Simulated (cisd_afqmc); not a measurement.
Input (AFQMC/UCISD/cc-pVDZ; cisd_afqmc is a phaseless AFQMC code with CISD trial states that reads the integrals written by the unnamed code):

Unnamed-code input:
```python
import cisd_afqmc

open("ham.yaml", "w").write("""\
crystal:
  periodic: [false, false, false]
  atoms:
    - {symbol: N, position_ang: [0.33350012, 0.14611172, -0.66207584]}
    - {symbol: N, position_ang: [-0.20148661, -0.08827450, 0.39999811]}
    - {symbol: H, position_ang: [0.26633244, 0.01798274, 1.33281305]}
    - {symbol: H, position_ang: [-1.19042701, -0.42284330, 0.50173107]}
basis:
  gaussian:
    orbitals: cc-pVDZ
correlation: {method: ccsd, electrons: outside_noble_gas, hamiltonian_folder: ham}
magnetization: {spin_polarized: true, initial_magnetization: 0}
scf: {lower_state_search: full}
""")
rep = cisd_afqmc.dft("ham.yaml")
e_ccsd = rep["correlation"]["coupled_cluster"]["energy"]["hartree"]
out = cisd_afqmc.run("ham", e_ccsd, trial="CISD", walkers=2000, populations=1, threads=12, dt=0.005, steps=40, early=24, settle=10, least=100,
    cut=5e-5, rank_cut=2e-4, target=0.0004, seconds=1000, seed=4, memory=62639, gpu=True)
```

Output:

```
orbitals 36, occupied [6, 6], factors 204 of 359, rank of the doubles 211 of 360
E(HF) = -109.977878
E(CCSD) on the cut factors = -110.312987, shift to the whole factors -0.000011
Energy of the trial state on the determinant = -110.313006
  tau behind 7.2 of longer steps, mean of the populations' last blocks
   2.0  -110.32651
   4.0  -110.32496
   6.0  -110.32485
   8.0  -110.32313
  10.0  -110.32554
  12.0  -110.32402
  14.0  -110.32612
  16.0  -110.32444
  18.0  -110.32469
  20.0  -110.32577
  22.0  -110.32506
blocks 100 (0 outliers left out), error by blocks joined: 1: 0.00013, 2: 0.00017, 4: 0.00019, 8: 0.00024
E(AFQMC/CISD) = -110.32486 +/- 0.00024
```

The determinant is spin-contaminated: <S^2> is 0.35, 0.35 over the pure value.

A triplet may lie lower; no result for it is given here.

The error still grows at the longest joins of blocks, or few joins were possible, so the printed bar may be too narrow.
